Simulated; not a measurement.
Input:
A basis named .json is the Basis Set Exchange file of that set.

Input:
```yaml
crystal:
  periodic: [false, false, false]
  atoms:
    - {symbol: Ge, position_ang: [-0.10821585, 0.27256027, -0.13785400]}
    - {symbol: O, position_ang: [-1.22851902, -0.99397578, -0.04157921]}
    - {symbol: F, position_ang: [1.47678438, -0.08556918, 0.52710684]}
basis:
  gaussian:
    orbitals: def2-QZVPP.json
hamiltonian:
  xc: {name: PBE0}
magnetization: {spin_polarized: true, initial_magnetization: 1}
```

Which total energy does the run end on?

-2251.75096 Eh (PBE0/def2-QZVPP). The basis has 203 functions.
